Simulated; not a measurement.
Reactions of `B[SiH](B)O`.

Program: an electronic-structure code. Geometries: PBE0-D4/def2-TZVP. ΔE: electronic, gas phase. CBS: MP2 limit from def2 TZ/QZ plus the TZ coupled-cluster correction, frozen cores. This one scheme is used for every species. def2 core potentials past Kr. For In outer-core shells are correlated without core-valence functions, which leaves a few kJ/mol of doubt a bond. One conformer a species, not always the lowest.

Task: Order these by ΔE at CCSD(T)/CBS, lowest first. (An estimate is asked.)
A. `B[SiH](B)O` + H₂ → `B[SiH2]O` + BH₃
B. `B[SiH](B)O` → `BOB[SiH3]`
C. `B[SiH](B)O` + `[SiH3][SiH2][InH2]` → `B[SiH](O)[SiH3]` + `B[SiH2][InH2]`
D. `B[SiH](B)O` → `B[SiH2]BO`
E. `B[SiH](B)O` + `O[BH][AlH2]` → `[BH2][AlH][BH]O` + `B[SiH2]O`
F. `B[SiH](B)O` + `OBF` → `BOBF` + `B[SiH2]O`
G. `B[SiH](B)O` + `O[Si](O)(O)O` → `BO[Si](O)(O)O` + `B[SiH2]O`
H. `B[SiH](B)O` + `C=O` → `B[SiH](O)C=O` + BH₃

Result: B (-188.3 kJ/mol), G (-147.4 kJ/mol), F (-132.8 kJ/mol), D (-64.3 kJ/mol), A (-31.9 kJ/mol), C (-17.0 kJ/mol), H (-8.7 kJ/mol), E (+7.8 kJ/mol).

Largest T1 diagnostic: 0.016, for `B[SiH2]BO`.

Wall times of runs on species here (2 to 11 atoms): PBE0-D4/def2-TZVP relaxation (17 runs), 0.15 to 77 s each; PBE0-D4/def2-TZVP vibrational analysis (16 runs), 0.15 s to 4.1 min each. They ran on 2 to 4 threads of various AMD EPYC, Arm Neoverse and Intel Xeon processors (where recorded). Some hosts were shared with other jobs. The program was a development build.
